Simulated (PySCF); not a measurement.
From one molecule to another.

First species: C₅H₉BF₂.
SMILES with atom numbers: `[F:1][B:2]([F:3])[CH2:4][CH2:5][CH:6]1[CH2:7][CH2:8]1` (hydrogens: H9, H10 on C4; H11, H12 on C5; H13 on C6; H14, H15 on C7; H16, H17 on C8)

Geometry (PBE0-D3(BJ)/def2-SVP, Å), atoms numbered from 1 in this order:
```xyz
17
C5H9BF2 angstrom
F      3.013    1.570   -0.005
B      2.859    0.267    0.155
F      3.966   -0.424    0.367
C      1.464   -0.427    0.099
C      0.267    0.497   -0.094
C     -1.049   -0.237   -0.105
C     -1.713   -0.603    1.190
C     -2.312    0.455    0.308
H      1.350   -1.029    1.020
H      1.510   -1.183   -0.708
H      0.382    1.066   -1.032
H      0.250    1.254    0.710
H     -1.146   -0.972   -0.914
H     -1.228   -0.282    2.118
H     -2.224   -1.567    1.265
H     -3.236    0.224   -0.227
H     -2.234    1.497    0.633
```

Second species: C5H9BF2.
SMILES: `C=C(C)CCB(F)F`

Levels: wB97X-D/def2-SVPD for dipole moment, HOMO energy, LUMO energy, HOMO–LUMO gap, static isotropic polarisability and electronic spatial extent ⟨r²⟩ about the centre of nuclear charge; TDDFT wB97X-D/def2-SVPD for lowest singlet excitation; TDA wB97X-D/def2-SVPD for lowest triplet excitation (Tamm–Dancoff); ΔSCF wB97X-D/def2-SVPD for vertical ionisation energy; PBE0-D3(BJ)/def2-SVP for rotational constant A and rotational constant C. Geometries: PBE0-D3(BJ)/def2-SVP. All species are isolated and taken at one optimised geometry, non-relativistic unless stated; the electronic structure was computed with PySCF and density fitting.

The conformers computed, where there is a choice (atom-mapped SMILES and torsion angles):
- `[F:1][B:2]([F:3])[CH2:4][CH2:5][CH:6]1[CH2:7][CH2:8]1`: F1–B2–C4–C5 -3°, B2–C4–C5–C6 -179°, C4–C5–C6–C7 82°
- `[CH2:1]=[C:2]([CH3:3])[CH2:4][CH2:5][B:6]([F:7])[F:8]`: C1–C2–C4–C5 4°, C2–C4–C5–B6 60°, C4–C5–B6–F7 42°

```csv
property,column X,column Y
dipole moment,2.18 D,1.78 D
HOMO energy,-9.20 eV,-10.03 eV
LUMO energy,1.90 eV,1.90 eV
HOMO–LUMO gap,11.10 eV,11.93 eV
lowest singlet excitation,7.06 eV,8.18 eV
lowest triplet excitation (Tamm–Dancoff),4.48 eV,7.63 eV
static isotropic polarisability,73.7 au,70.6 au
vertical ionisation energy,9.42 eV,10.28 eV
electronic spatial extent ⟨r²⟩ about the centre of nuclear charge,1139 bohr²,1460 bohr²
rotational constant A,3.473 GHz,5.521 GHz
rotational constant C,1.101 GHz,0.734 GHz
```

(1) Which column belongs to which species?

(2) How does each property change from the first species to the second?

Answers

(1) Column X is the second species and column Y the first. The first has 17 atoms and 62 electrons, the second 17 and 62.

(2) dipole moment +0.40 D; HOMO energy +0.83 eV; LUMO energy 0.00 eV; HOMO–LUMO gap -0.83 eV; lowest singlet excitation -1.12 eV; lowest triplet excitation (Tamm–Dancoff) -3.15 eV; static isotropic polarisability +3.1 au; vertical ionisation energy -0.86 eV; electronic spatial extent ⟨r²⟩ about the centre of nuclear charge -321 bohr²; rotational constant A -2.048 GHz; rotational constant C +0.367 GHz.

On the first: The polarisability is 10.47 Å³ as a volume (1 au = 0.148185 Å³), or 1.14 au for each of the 62 electrons. A dipole of 1.78 D is allowed in C1, and pure rotational transitions are dipole-allowed.

On the second: The vertical singlet–triplet gap S1 − T1 is 2.58 eV (TDDFT singlet less Tamm–Dancoff triplet; S1: HOMO→LUMO, weight 0.76; T1: HOMO→LUMO, weight 0.63). The ΔSCF ionisation energy exceeds −ε(HOMO) by 0.22 eV with wB97X-D.

Wall time of the runs with 17 atoms in the input: PBE0-D3(BJ)/def2-SVP geometry optimisation (2 runs), 81 s to 1.9 min each; TDDFT wB97X-D/def2-SVPD (2 runs), 2.4 to 2.7 min each. They ran on one thread of Arm Neoverse V2. This isn't a like-for-like benchmark. The hosts were shared with other jobs.
